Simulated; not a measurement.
Species: the astatine ion At39+. Configuration: [Kr] 4d10 (the NIST ground configuration).

All-electron calculation, scalar-relativistic Kohn-Sham, exchange-only LDA, spin-polarised, spherical densities, point nucleus. Program: a radial shooting solver on a logarithmic mesh with Libxc functionals.

Energy parts (eV):
part                   energy
total              -597515.96
kinetic             686528.09
electron-nucleus  -1419802.18
Hartree             144617.72
exchange             -8859.59

Orbitals (lengths in bohr, moments of r in powers of bohr; <r^-3> diverges for s and p1/2; r(max) is where P^2 peaks):
[
 {"orbital": "1s", "occ.": "2", "eigenvalue (eV)": "-97504.70", "<r^-3>": "-", "r(max)": "0.009299"},
 {"orbital": "2s", "occ.": "2", "eigenvalue (eV)": "-19022.32", "<r^-3>": "-", "r(max)": "0.05434"},
 {"orbital": "2p", "occ.": "6", "eigenvalue (eV)": "-16423.64", "<r^-3>": "34150", "r(max)": "0.04557"},
 {"orbital": "3s", "occ.": "2", "eigenvalue (eV)": "-5871.834", "<r^-3>": "-", "r(max)": "0.1531"},
 {"orbital": "3p", "occ.": "6", "eigenvalue (eV)": "-5132.818", "<r^-3>": "8147", "r(max)": "0.1539"},
 {"orbital": "3d", "occ.": "10", "eigenvalue (eV)": "-4421.626", "<r^-3>": "963.3", "r(max)": "0.1254"},
 {"orbital": "4s", "occ.": "2", "eigenvalue (eV)": "-2470.968", "<r^-3>": "-", "r(max)": "0.3318"},
 {"orbital": "4p", "occ.": "6", "eigenvalue (eV)": "-2208.065", "<r^-3>": "2480", "r(max)": "0.3470"},
 {"orbital": "4d", "occ.": "10", "eigenvalue (eV)": "-1930.842", "<r^-3>": "282.7", "r(max)": "0.3435"}
]

The highest occupied level is 4d at -1930.8 eV. For comparison, the ionisation energy in NIST's Atomic Spectra Database is 1948 eV (theoretical). In exact Kohn-Sham theory the highest level is minus the ionisation energy, but local and semilocal functionals leave it too shallow, through self-interaction and a potential that decays too fast; potentials with the right tail come closer. Summed over all electrons, <r^2> = 3.166 bohr^2, which gives a Langevin (diamagnetic) susceptibility term of -2.51 x 10^-6 cm^3/mol.

Beside tabulated values, note that scalar-relativistic runs lack spin-orbit coupling.

The calculation behind this took 0.22 s (wall time) on one thread (processor not recorded).
